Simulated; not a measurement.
Results of a calculation; reference values are marked as such.
These are the eigenvalues of the occupied orbitals of an atom or ion with whole-number occupations (eV). Level of theory: Dirac Kohn-Sham, PBE, spin-unpolarised, spherical densities, finite nucleus; Fermi nuclear charge, rms radius of each element as measured or else 0.836 A^(1/3) + 0.57 fm (a radial shooting solver on a logarithmic mesh with Libxc functionals).

| orbital | eigenvalue |
|---|---|
| 1s1/2 | -149489.8 |
| 2s1/2 | -29097.74 |
| 2p1/2 | -28211.73 |
| 2p3/2 | -21725.76 |
| 3s1/2 | -7590.952 |
| 3p1/2 | -7173.463 |
| 3p3/2 | -5639.259 |
| 3d3/2 | -4983.186 |
| 3d5/2 | -4693.155 |
| 4s1/2 | -2057.836 |
| 4p1/2 | -1861.247 |
| 4p3/2 | -1441.075 |
| 4d3/2 | -1131.514 |
| 4d5/2 | -1057.815 |
| 4f5/2 | -649.9107 |
| 4f7/2 | -629.1948 |
| 5s1/2 | -491.8706 |
| 5p1/2 | -409.3767 |
| 5p3/2 | -298.6868 |
| 5d3/2 | -178.0414 |
| 5d5/2 | -161.7634 |
| 6s1/2 | -84.2817 |
| 6p1/2 | -59.1653 |
| 6p3/2 | -41.6553 |
| 5f5/2 | -28.5622 |
| 5f7/2 | -26.1052 |
| 7s1/2 | -17.9866 |

Which element is it, and in what charge state? The configuration may be excited. Open shells, if any, are shared by 2j + 1.

Answer. Z = 102, nobelium, charge +2: No2+ in [Rn] 5f13 7s1. The list shows which subshells hold electrons but not how many an open one holds; the 1s level, -5493.6 hartree, gives Z - s = 104.8 by -(Z - s)^2/2, which with screening and relativity narrows Z to a few neighbours, and the depths of the outer levels then fix element, charge and occupations together.

The run behind this needed 0.26 s on one thread (processor not recorded).
